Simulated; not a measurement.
**Abstraction of H: SiHF3 + SiH(NH2)2 → SiF3 + SiH2(NH2)2**

Species: SiHF3 `F[SiH](F)F`, singlet; SiH(NH2)2, doublet; SiF3 (trifluorosilyl) `F[Si](F)F`, doublet; SiH2(NH2)2, singlet. A radical takes H: the energy is the difference in strength between two Si–H bonds in different surroundings.

Shapes, held fixed at every level: PBE0-D4/def2-TZVP. Flexible molecules stand in one conformer, not always the lowest. Programs: an electronic-structure code. The zero-point and thermal change to 298 K, harmonic and unscaled (PBE0-D4/def2-TZVP), is +0.4 kJ/mol.

| level | kind | ΔH(298 K) (kJ/mol) | less CCSD(T)/CBS estimate | core time (sum over the molecules) |
| --- | --- | --- | --- | --- |
| PBE-D4/def2-TZVPP | GGA | +28.3 | -2.2 | 16 s |
| r2SCAN-D4/def2-TZVPP | meta-GGA | +28.8 | -1.7 | 31 s |
| B3LYP-D4/def2-TZVPP | global hybrid | +30.1 | -0.4 | 22 s |
| BHLYP-D4/def2-TZVPP | global hybrid | +31.2 | +0.7 | 18 s |
| PBE0-D4/def2-TZVPP | global hybrid | +29.5 | -1.0 | 18 s |
| MP2/def2-SVP | perturbation theory | +29.2 | -1.3 | – |
| CCSD/def2-SVP | coupled cluster or CI | +32.8 | +2.3 | – |
| CCSD(T)/CBS estimate | coupled cluster or CI | +30.5 | 0.0 | 5.7 min |

The highest level, CCSD(T)/CBS estimate, gives ΔH(298 K) = +30.5 kJ/mol; the levels span +28.3 to +32.8. The column of differences is taken from that level and isn't an error. No measured value is set beside it here. Open shells run unrestricted unless RO is named. The CBS estimate extrapolates MP2 from def2-TZVPP and def2-QZVPP and adds CCSD(T) − MP2 in the triple-zeta set, cores frozen. Core time is wall time times threads, on shared x86 and Arm servers, and rough.

Timing: 28 of the runs behind this (inputs of 4 to 9 atoms) took 1.1 to 53 s of wall time each (median 2.3 s), on 2 to 4 threads of AMD EPYC 7R13 or Arm Neoverse V1 (where recorded). Among them: PBE-D4/def2-TZVPP single point (4 runs), 1.1 to 2.3 s each; PBE0-D4/def2-TZVP vibrational analysis (4 runs), 21 to 53 s each. Each time covers all that its run computed. Some hosts were shared with other jobs. The program was a development build.
